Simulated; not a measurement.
The numbers below are computed, except where a source is named.
Trend from Tl+ to U+: ionisation energy by Delta-SCF between NIST ground configurations, and size. Code: a radial shooting solver on a logarithmic mesh with Libxc functionals. Model: scalar-relativistic Kohn-Sham, r2SCAN, spin-polarised, spherical densities, finite nucleus; open shells are filled with parallel spins first (spin-orbit coupling, left out, can overturn this in heavy ions); meta-GGA in the generalised Kohn-Sham scheme; Fermi nuclear charge, rms radius of each element as measured or else 0.836 A^(1/3) + 0.57 fm.

species,configuration,IE (eV),NIST (eV),kind,-e(HOMO) (eV),outermost,<r> outermost (bohr)
Tl+,[Hg],20.383,20.428,exp.,16.537 (6s),6s,2.37
Pb+,[Hg] 6p1,13.517,15.032,exp.,10.300 (6p),6p,2.97
Bi+,[Hg] 6p2,15.995,16.703,exp.,12.354 (6p),6p,2.76
Po+,[Hg] 6p3,18.173,19,semi-emp.,14.224 (6p),6p,2.59
At+,[Hg] 6p4,17.255,17.88,semi-emp.,13.598 (6p),6p,2.48
Rn+,[Hg] 6p5,19.875,19.0,theory,15.804 (6p),6p,2.35
Fr+,[Rn],22.196,22,semi-emp.,17.816 (6p),6p,2.23
Ra+,[Rn] 7s1,9.974,10.147,exp.,8.061 (7s),7s,4.32
Ac+,[Rn] 7s2,11.323,11.75,semi-emp.,9.273 (7s),7s,3.98
Th+,[Rn] 6d1 7s2,11.471,12.1,exp.,9.785 (6d),7s,3.81
Pa+,[Rn] 5f2 7s2,12.110,11.9,semi-emp.,9.606 (7s),7s,3.85
U+,[Rn] 5f3 7s2,10.641,11.6,exp.,9.732 (7s),7s,3.80

Reference values: NIST Atomic Spectra Database (exp. = measured, semi-emp. = semi-empirical, theory = theoretical value adopted there). Open shells are spherical and high-spin; term and fine-structure splittings are not resolved. Spin-orbit splitting is averaged out at the scalar-relativistic level.

Time and hardware: 24 timed runs behind this took 0.23 to 0.3 s of wall time each (median 0.26 s), on one thread (processor not recorded).
